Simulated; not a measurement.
All-electron atom: the tin ion Sn2+ in [Kr] 4d9 5s2 5d1 (not the ground configuration). All-electron calculation, scalar-relativistic Kohn-Sham, LDA (Slater exchange, Perdew-Wang correlation), spin-polarised, spherical densities, finite nucleus; open shells are filled with parallel spins first (spin-orbit coupling, left out, can overturn this in heavy ions); Fermi nuclear charge, rms radius 4.6519 fm. Program: a radial shooting solver on a logarithmic mesh with Libxc functionals.

Unscreened Slater integrals over Kohn-Sham orbitals (eV). They are taken over the spin-up orbitals. Empty in this configuration: 5p.

F0(5d,5d): 6.6792
F2(5d,5d): 3.5915
F4(5d,5d): 2.4081
F0(5d,5s): 8.0059
G2(5d,5s): 2.2235
F0(5d,4d): 8.6310
F2(5d,4d): 1.5864
F4(5d,4d): 0.65527
G0(5d,4d): 0.39641
G2(5d,4d): 0.45969
G4(5d,4d): 0.36739
F0(5d,4p): 8.7482
F2(5d,4p): 1.3223
G1(5d,4p): 0.57291
G3(5d,4p): 0.41975
F0(5d,5p): 7.7200
F2(5d,5p): 3.6301
G1(5d,5p): 3.9620
G3(5d,5p): 2.4746
F0(5s,5s): 11.660
F0(5s,4d): 14.172
G2(5s,4d): 1.9826
F0(5s,4p): 14.537
G1(5s,4p): 1.0366
F0(5s,5p): 10.618
G1(5s,5p): 7.0206
F0(4d,4d): 23.232
F2(4d,4d): 11.694
F4(4d,4d): 7.7168
F0(4d,4p): 25.240
F2(4d,4p): 12.700
G1(4d,4p): 16.129
G3(4d,4p): 9.9370
F0(4d,5p): 12.273
F2(4d,5p): 3.5136
G1(4d,5p): 1.2118
G3(4d,5p): 1.0930
F0(4p,4p): 27.859
F2(4p,4p): 14.601
F0(4p,5p): 12.520
F2(4p,5p): 2.9103
G0(4p,5p): 0.57792
G2(4p,5p): 0.73922
F0(5p,5p): 9.8549
F2(5p,5p): 5.3346

Derived for the open shells (J is the average intra-shell exchange parameter used in DFT+U). 4d: Racah B = F2/49 - 5 F4/441 = 0.1512 eV, C = 35 F4/441 = 0.6124 eV, C/B = 4.05, F4/F2 = 0.660, J = (F2 + F4)/14 = 1.386 eV. 5d: Racah B = F2/49 - 5 F4/441 = 0.04599 eV, C = 35 F4/441 = 0.1911 eV, C/B = 4.16, F4/F2 = 0.671, J = (F2 + F4)/14 = 0.4285 eV.

Run time: the calculation behind this took 0.34 s of wall time on one thread (processor not recorded).
